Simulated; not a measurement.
The numbers below are computed, except where a source is named.
I XVIII, configuration [Kr]. Level of theory: Dirac Kohn-Sham, BLYP, spin-unpolarised, spherical densities, finite nucleus; Fermi nuclear charge, rms radius 4.75 fm (a radial shooting solver on a logarithmic mesh with Libxc functionals).

Normalised radial functions P(r) = r R(r) (large component), r in bohr:

```
   r/bohr * 4p3/2 (the largest magnitude, 1.39, reaches the edge; | marks zero)
 0.003701                             *
 0.004173                             *
 0.004743                             *
 0.005348                             *
 0.006029                             |*
 0.006853                             |*
 0.007726                             |*
 0.008781                             |*
 0.009901                             |*
  0.01125                             | *
  0.01269                             | *
  0.01431                             | *
  0.01626                             |  *
  0.01833                             |   *
  0.02083                             |   *
  0.02349                             |    *
   0.0267                             |     *
   0.0301                             |      *
  0.03394                             |       *
  0.03858                             |        *
  0.04349                             |         *
  0.04943                             |         *
  0.05574                             |          *
  0.06335                             |          *
  0.07142                             |         *
  0.08053                             |        *
  0.09153                             |      *
   0.1032                             |    *
   0.1173                             |*
   0.1322                          *  |
   0.1503                      *      |
   0.1695                  *          |
   0.1911               *             |
   0.2172             *               |
   0.2448             *               |
   0.2783                *            |
   0.3138                    *        |
   0.3566                           * |
   0.4021                             |    *
   0.4533                             |            *
   0.5152                             |                   *
   0.5809                             |                        *
   0.6603                             |                          *
   0.7444                             |                         *
   0.8461                             |                      *
    0.954                             |                 *
    1.076                             |            *
    1.222                             |       *
    1.378                             |    *
    1.567                             | *
    1.766                             |*
    2.007                             *
    2.263                             *
```

4p3/2: eigenvalue -490.18 eV, 2 radial nodes at r = 0.122, 0.372 bohr, <r> = 0.716 bohr, 90 % of the charge inside 1.03 bohr.

Run time: the run behind this needed 0.12 s of wall time on one thread (processor not recorded).
